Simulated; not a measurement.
The numbers below are computed, except where a source is named.
Species: the astatine ion At+. Configuration: [Hg] 6p4 (the NIST ground configuration). Level of theory: Dirac Kohn-Sham, PBE, spin-unpolarised, spherical densities, finite nucleus; open shells are shared between the two j in proportion to 2j + 1; Fermi nuclear charge, rms radius 5.5391 fm (a radial shooting solver on a logarithmic mesh with Libxc functionals).

Unscreened Slater integrals over Kohn-Sham orbitals (eV). Large and small components are both included.

\begin{tabular}{lr}
integral & value \\ \hline
F0(6p3/2,6p3/2) & 9.5658 \\
F2(6p3/2,6p3/2) & 5.1830 \\
F0(6p3/2,6p1/2) & 10.115 \\
G2(6p3/2,6p1/2) & 5.2780 \\
F0(6p3/2,6s1/2) & 10.741 \\
G1(6p3/2,6s1/2) & 6.2731 \\
F0(6p3/2,5d5/2) & 11.854 \\
F2(6p3/2,5d5/2) & 3.6093 \\
G1(6p3/2,5d5/2) & 1.1996 \\
G3(6p3/2,5d5/2) & 1.0709 \\
F0(6p1/2,6p1/2) & 10.809 \\
F0(6p1/2,6s1/2) & 11.629 \\
G1(6p1/2,6s1/2) & 7.7830 \\
F0(6p1/2,5d5/2) & 13.187 \\
G3(6p1/2,5d5/2) & 1.6606 \\
F0(6s1/2,6s1/2) & 12.724 \\
F0(6s1/2,5d5/2) & 15.048 \\
G2(6s1/2,5d5/2) & 3.0197 \\
F0(5d5/2,5d5/2) & 21.565 \\
F2(5d5/2,5d5/2) & 11.350 \\
F4(5d5/2,5d5/2) & 7.6350 \\
\end{tabular}

Time and hardware: the calculation behind this needed 0.18 s of wall time on one thread (processor not recorded).
